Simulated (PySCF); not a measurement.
rhenium atom (Re), sextet (core potentials on Re).

The PySCF input:
```python
from pyscf import gto, scf, dft

mol = gto.Mole()
mol.atom = '''
    Re    0.00000000    0.00000000    0.00000000
'''
mol.basis = 'def2-sv(p)'
mol.ecp = {'Re': 'def2-sv(p)'}
mol.spin = 5
mol.verbose = 4
mol.build()

mf = dft.UKS(mol)
mf.xc = 'pbe'
mf.kernel()
mf.analyze()
```

Task: Give the total energy at the level PySCF with PBE/def2-SV(P).

Result: -78.200407 Ha

Task: What number of basis functions does PBE/def2-SV(P) give?

Result: 25

These values belong to the state on which the SCF converged, which isn't shown to be the lowest.
